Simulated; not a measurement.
`C[Se]BCl` + `FC(F)(F)[SiH2]Cl` → `C[Se]B(Cl)Cl` + `FC(F)(F)[SiH3]` at 600 K and 1 bar (redistribution).

Isolated molecules relaxed with PBE0-D4/def2-TZVP; ΔE leaves out vibrations. CBS: MP2 limit from def2 TZ/QZ plus the TZ coupled-cluster correction, frozen cores. For Se outer-core shells are correlated without core-valence functions, which leaves a few kJ/mol of doubt a bond. Scalar relativity is left out up to krypton. One conformer a species, not always the lowest.

```
           species  CCSD(T)/CBS energy (Eh)  H − E (kJ/mol)  S (J/(mol·K))
        `C[Se]BCl`              -2925.79549           185.9          408.6
`FC(F)(F)[SiH2]Cl`              -1087.52884           145.4          442.1
    `C[Se]B(Cl)Cl`              -3385.02344           173.3          442.7
  `FC(F)(F)[SiH3]`               -628.29609           155.1          393.1
```

H − E and S are ideal-gas, rigid-rotor, harmonic terms from PBE0-D4/def2-TZVP, for one conformer and one mirror image of each species. 1 Eh = 2625.50 kJ/mol, R = 8.31446 J/(mol·K).

Task: By hand: ΔE, ΔH, ΔS and ΔG.

Result: ΔE = (-3385.02344) + (-628.29609) − (-2925.79549) − (-1087.52884) = 0.00480 Eh = 12.6 kJ/mol. Δ(H − E) = 173.3 + 155.1 − 185.9 − 145.4 = -2.9, so ΔH = 9.7 kJ/mol. ΔS = 442.7 + 393.1 − 408.6 − 442.1 = -14.9 J/(mol·K). ΔG = 9.7 − 600 × (-14.9)/1000 = 18.6 kJ/mol.

Task: By hand: the equilibrium constant, and the temperature at which ΔG would vanish if ΔH and ΔS stayed fixed.

Result: log₁₀ K = −ΔG/(RT ln 10) = -1.6. ΔH and −TΔS have one sign here, so there is no such temperature.

TΔS isn't small against ΔH here. A doubt of 5 kJ/mol in ΔE shifts log₁₀ K by 0.4 here. Other conformers and mirror images would add mixing entropy, several J/(mol·K) or more a flexible species. Modes under 60 cm⁻¹, often nearly free rotors, make the harmonic entropy too high. These are equilibria of isolated gas molecules and say nothing of rates. Largest T1 diagnostic: 0.013 (customary marks: 0.02 for closed shells, 0.045 for open ones).

Wall times of runs on species here (8 atoms): PBE0-D4/def2-TZVP relaxation (4 runs), 9.5 to 76 s each; PBE0-D4/def2-TZVP vibrational analysis (4 runs), 59 s to 3.5 min each. They ran on 4 threads of various Arm Neoverse processors. The hosts were shared, so the times are rough. The program was a development build.
